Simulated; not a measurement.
Program: an electronic-structure code.

Input file:

```yaml
crystal:
  periodic: [false, false, false]
  atoms:
    - { symbol: Si, position_ang: [-0.9788, 0.2582, -0.3007] }
    - { symbol: C, position_ang: [0.9883, -0.5875, 0.0842] }
    - { symbol: F, position_ang: [-1.1515, -0.8116, -1.5061] }
    - { symbol: F, position_ang: [-0.7235, 1.5112, -1.2452] }
    - { symbol: H, position_ang: [-2.1715, -0.047, 0.4299] }
    - { symbol: H, position_ang: [0.5786, 0.4709, 0.8914] }
    - { symbol: Cl, position_ang: [-0.3936, 1.7394, 1.616] }
    - { symbol: H, position_ang: [0.6325, -1.6035, 0.206] }
    - { symbol: H, position_ang: [1.3622, -0.4267, -0.9205] }
    - { symbol: H, position_ang: [1.8573, -0.5033, 0.7451] }
magnetization:
  spin_polarized: true
basis:
  gaussian: { orbitals: "6-31G" }
hamiltonian:
  xc: hf
md:
  timestep: 0.5
  n_steps: 25
  ensemble: npt_langevin
  temperature: 600.0
  initial_velocities: maxwell_boltzmann
  seed: 423321
  pressure: 1.0
```

Run as:

```bash
$ dft run input.yaml --threads 1 --pin off --max-ram 2048MiB --backend cpu --events-out ev --progress --plain --runs-dir out
```

Q: What does the program answer?

A: The program refused the input.

```
Error: invalid value for `basis.gaussian`: such a run doesn't read md.pressure; remove what it names
```

Time and hardware: the run behind this (10 atoms in its input) lasted 0.03 s of wall time on one thread of Arm Neoverse V1. The host was shared with other jobs. The program was a development build.
